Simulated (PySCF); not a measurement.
**From a computed spectrum to the compound**

A species of 31 atoms with charge 0 has these harmonic modes (PBE, small Gaussian bases with core potentials, PySCF 2.14.0):

| cm⁻¹ | km/mol | symmetry |
| --- | --- | --- |
| 26 | 0.0 | e'' |
| 26 | 0.0 | e'' |
| 34 | 3.1 | a'' |
| 50 | 1.9 | a'' |
| 98 | 0.5 | e' |
| 98 | 0.5 | e' |
| 196 | 0.0 | a' |
| 214 | 0.0 | a' |
| 216 | 0.0 | e'' |
| 216 | 0.0 | e'' |
| 220 | 14.0 | e' |
| 220 | 14.0 | e' |
| 231 | 0.1 | a'' |
| 246 | 30.0 | e' |
| 246 | 30.0 | e' |
| 600 | 0.0 | e'' |
| 600 | 0.0 | e'' |
| 601 | 0.0 | e' |
| 601 | 0.0 | e' |
| 603 | 0.0 | a' |
| 605 | 0.3 | a'' |
| 743 | 0.0 | a' |
| 751 | 192.6 | e' |
| 751 | 192.6 | e' |
| 757 | 0.0 | e'' |
| 757 | 0.0 | e'' |
| 762 | 79.9 | e' |
| 762 | 79.9 | e' |
| 764 | 0.6 | a'' |
| 765 | 0.0 | a' |
| 816 | 0.1 | e' |
| 816 | 0.1 | e' |
| 816 | 0.0 | a' |
| 817 | 0.0 | e'' |
| 817 | 0.0 | e'' |
| 817 | 0.0 | a'' |
| 859 | 1.7 | a'' |
| 861 | 0.0 | e'' |
| 861 | 0.0 | e'' |
| 868 | 0.9 | e' |
| 868 | 0.9 | e' |
| 873 | 0.0 | a' |
| 995 | 51.0 | a'' |
| 997 | 0.0 | e'' |
| 997 | 0.0 | e'' |
| 1000 | 0.0 | a' |
| 1002 | 20.9 | e' |
| 1002 | 20.9 | e' |
| 1037 | 0.1 | e' |
| 1037 | 0.1 | e' |
| 1037 | 0.0 | a'' |
| 1039 | 0.0 | e'' |
| 1039 | 0.0 | e'' |
| 1041 | 0.0 | a' |
| 1129 | 1.4 | e' |
| 1129 | 1.4 | e' |
| 1130 | 0.0 | a' |
| 1229 | 0.0 | e'' |
| 1229 | 0.0 | e'' |
| 1231 | 0.0 | a'' |
| 1383 | 0.0 | e'' |
| 1383 | 0.0 | e'' |
| 1385 | 1.8 | e' |
| 1385 | 1.8 | e' |
| 1385 | 0.0 | a' |
| 1386 | 1.4 | a'' |
| 1427 | 0.8 | a'' |
| 1429 | 0.0 | e'' |
| 1429 | 0.0 | e'' |
| 1434 | 0.0 | a' |
| 1437 | 0.4 | e' |
| 1437 | 0.4 | e' |
| 3142 | 0.9 | e' |
| 3142 | 0.9 | e' |
| 3142 | 1.8 | a'' |
| 3142 | 0.0 | a' |
| 3142 | 0.0 | e'' |
| 3142 | 0.0 | e'' |
| 3158 | 0.0 | e'' |
| 3158 | 0.0 | e'' |
| 3158 | 6.1 | a'' |
| 3167 | 0.0 | a' |
| 3168 | 3.8 | e' |
| 3168 | 3.8 | e' |
| 3177 | 0.5 | e' |
| 3177 | 0.5 | e' |
| 3177 | 0.0 | a' |

(1) Which species is it, and in which structure?

Answers

(1) La(Cp)3 (singlet):
```xyz
31

La    0.0000    0.0000    0.0000
C     2.6069   -1.2202    0.0000
C     2.5856   -0.3831   -1.1518
C     2.5810    0.9779   -0.7109
C     2.5810    0.9779    0.7109
C     2.5856   -0.3831    1.1518
H     2.6399   -2.3168    0.0000
H     2.6295   -0.7230   -2.1965
H     2.6051    1.8654   -1.3575
H     2.6051    1.8654    1.3575
H     2.6295   -0.7230    2.1965
C    -0.2468    2.8678    0.0000
C    -0.9611    2.4307   -1.1518
C    -2.1374    1.7462   -0.7109
C    -2.1374    1.7462    0.7109
C    -0.9611    2.4307    1.1518
H     0.6865    3.4446    0.0000
H    -0.6886    2.6387   -2.1965
H    -2.9180    1.3234   -1.3575
H    -2.9180    1.3234    1.3575
H    -0.6886    2.6387    2.1965
C    -2.3602   -1.6476    0.0000
C    -1.6245   -2.0477   -1.1518
C    -0.4436   -2.7242   -0.7109
C    -0.4436   -2.7242    0.7109
C    -1.6245   -2.0477    1.1518
H    -3.3264   -1.1278    0.0000
H    -1.9409   -1.9157   -2.1965
H     0.3129   -3.1887   -1.3575
H     0.3129   -3.1887    1.3575
H    -1.9409   -1.9157    2.1965
```
Ideal gas at 298.15 K and 1 bar: S = 540.3 J/(mol K), Cp = 262.0 J/(mol K), H − H(0 K) = 43.8 kJ/mol (rigid rotor, harmonic modes, spin degeneracy alone; the modes under 60 cm⁻¹ make these uncertain). 
 The answer isn't unique; the calculation gave this one.

Cost: the PySCF run behind this (31 atoms in its input) took 19 min of wall time on 8 threads of Arm Neoverse N1. The host was shared, so the time is rough.
